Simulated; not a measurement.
The numbers below are computed, except where a source is named.
Ionisation ladder of ytterbium, from Yb LVII to Yb LXIV. Each ion is in the ground configuration listed by NIST, and IE = E(next ion) - E(this ion). Level of theory: Dirac Kohn-Sham, PBE, spin-unpolarised, spherical densities, point nucleus; open shells are shared between the two j in proportion to 2j + 1 (a radial shooting solver on a logarithmic mesh with Libxc functionals).

species   configuration  E (hartree)  IE, Delta-SCF (eV)  -e(HOMO) (eV)   HOMO  IE, NIST (eV)    kind  error (eV)
Yb LVII    [Ne] 3s2 3p2  -10663.5943              5561.4         5407.5  3p3/2           5731  theory      -169.6
Yb LVIII   [Ne] 3s2 3p1  -10459.2155              5680.1         5525.0  3p3/2           5860  theory      -179.9
Yb LIX         [Ne] 3s2  -10250.4772              6135.5         6078.5  3s1/2           6111  theory       +24.5
Yb LX          [Ne] 3s1  -10025.0023              6249.7         6192.4  3s1/2           6236  theory       +13.7
Yb LXI             [Ne]   -9795.3294             14178.7        13654.1  2p3/2          13784  theory      +394.7
Yb LXII    [He] 2s2 2p5   -9274.2712             14504.1        13973.1  2p3/2          14093  theory      +411.1
Yb LXIII   [He] 2s2 2p4   -8741.2551             14831.4        14294.0  2p3/2          14435  theory      +396.4
Yb LXIV    [He] 2s2 2p3   -8196.2127             15160.1        14616.6  2p3/2          14752  theory      +408.1

Reference values: NIST Atomic Spectra Database (exp. = measured, semi-emp. = semi-empirical, theory = theoretical value adopted there). The ionisation energy per charge of the ion left behind rises most, in proportion, at Yb LXI ([Ne]), from 104.16 to 232.44 eV. Spin polarisation and multiplet splitting are left out, so open shells lie too high by an amount that depends on their filling. Sharing an open shell by 2j + 1 raises it above the true ground level by a part of the spin-orbit splitting, which enters the differences from NIST.

Beside tabulated values, note that spin-unpolarised runs miss the spin-polarisation part of the exchange energy of open shells.

Run times: 9 timed runs behind this took 0.03 to 3.3 s of wall time each (median 0.04 s), on one thread (processor not recorded).
